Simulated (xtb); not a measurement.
Cl$_{4}$V, doublet, from a rough starting geometry (GFN-xTB shapes and energies of metal compounds can be far from the true ones).

Here is a job for xtb.
```
$ xtb mol.xyz --gfn 2 --uhf 1 --opt vtight --json

# file mol.xyz
5

V     -0.01324926     0.01593860     0.01067580
Cl     1.64836627    -0.54306615    -1.10272925
Cl     0.58176705     0.43805018     1.89727251
Cl    -0.89286650     1.60849835    -0.82086518
Cl    -1.31847644    -1.55218305     0.03345335
```

**Question.** Give the total energy at the end of the optimisation at the level GFN2-xTB in xtb 6.7.1.

**Answer.** -20.3353 Eh

**Question.** What is the computed dipole moment (GFN2-xTB)?

**Answer.** 0.00 D
